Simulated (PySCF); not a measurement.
Work out the structure from these simulated measurements.

Formula: C6H9NO.

* UV, first state: lowest singlet excitation: 5.76 eV (215 nm, f = 0.006) [TDDFT PBE0/def2-SVPD]
* Rotational structure: rotational constants A, B, C: 7.655, 0.967, 0.946 GHz [GFN2-xTB]
* 13C NMR: chemical shifts (computed TMS as zero) by class: 159.6 (1 C), 159.2 (1 C), 138.9 (1 C), 45.8 (1 C), 44.9 (1 C), 19.7 (1 C) ppm [GIAO PBE0/pcSseg-1]
* NMR, other nuclei: isotropic shieldings of nuclei other than C and H, by class: 115 (1 N), -79 (1 O) ppm [GIAO PBE0/pcSseg-1]
* Polarisability: 82.4 au [PBE0/def2-SVPD]
* Triplet: lowest triplet excitation (Tamm–Dancoff): 4.34 eV [TDA PBE0/def2-SVPD]
* Dipole: 4.51 D [PBE0/def2-SVPD]
* 1H NMR: chemical shifts (computed TMS as zero) by class: 8.18 (1 H), 5.99 (1 H), 5.40 (1 H), 4.38 (1 H), 2.99 (1 H), 2.07 (1 H), 1.95 (3 H) ppm [GIAO PBE0/pcSseg-1]

The electronic properties come from PySCF, for the isolated species, density fitting. Levels stand in brackets. Geometry: GFN2-xTB, one conformer, isolated molecule. NMR classes are plain means over equivalent atoms (diastereotopic ones count apart unless rotation or inversion swaps them), as if these changed places fast.

Task: Give a SMILES that accounts for the data.

Result: Numbering: `[CH3:1][C:2]1=[CH:3][C@H:4]([NH:5][CH:6]=[O:7])[CH2:8]1`. Its formula, C6H9NO, gives 3 degrees of unsaturation: 1 ring and 2 π bonds in the structure found. 6 carbons fall into 6 classes; from least to most shielded: amide carbonyl carbon [C6] (159.6 ppm), fully substituted alkene carbon [C2] (159.2 ppm), alkene CH carbon [C3] (138.9 ppm), allylic carbon [C8] (45.8 ppm), ring sp3 carbon bound to nitrogen [C4] (44.9 ppm), allylic carbon [C1] (19.7 ppm). Hydrogen classes from least to most shielded: 1 H on an amide carbonyl carbon, C6 (8.18 ppm), 1 H on an alkene CH carbon, C3 (5.99 ppm), 1 H on an sp3 carbon bound to nitrogen, C4 (5.40 ppm), 1 H on an amide nitrogen, N5 (4.38 ppm), 1 H on an allylic carbon, C8 (2.99 ppm), 1 H on an allylic carbon, C8 (2.07 ppm), 3 H on an allylic carbon, C1 (1.95 ppm). The other shieldings belong to: 115 ppm, amide nitrogen [N5]; -79 ppm, amide oxygen [O7]. By its constants the optimised geometry is a nearly prolate symmetric top. Structure: `CC1=C[C@H](NC=O)C1`. Computed isomers that give other values at the same levels: `C=CCC(=C)NC=O` (lowest singlet excitation: 5.31 eV (233 nm, f = 0.009)); `[H]/N=C\[C@H]1CC=COC1` (13C chemical shifts (computed TMS as zero) by class: 177.8 (1 C), 152.9 (1 C), 102.7 (1 C), 69.9 (1 C), 49.3 (1 C), 26.7 (1 C) ppm); `C/N=C\C=C/C(C)=O` (rotational constant A: 6.619 GHz; this holds for the one conformer computed). The assignments are read from this structure; whether some other isomer fits the data as well wasn't checked. The mirror image fits equally.

Conformer computed: `[CH3:1][C:2]1=[CH:3][C@H:4]([NH:5][CH:6]=[O:7])[CH2:8]1`: C3–C4–N5–C6 136°, C4–N5–C6–O7 0°.

Timing: 5 timed runs behind this (inputs of 17 atoms) needed 29 to 61 s of wall time each (median 46 s), on one thread of Intel Xeon Platinum 8488C (where recorded). For example: PBE0/pcSseg-1 NMR shielding (2 runs), 29 to 46 s each; TDDFT PBE0/def2-SVPD (2 runs), 42 to 61 s each. The times give a sense of scale, and aren't a controlled comparison. Some hosts were shared with other jobs, which can slow a run.
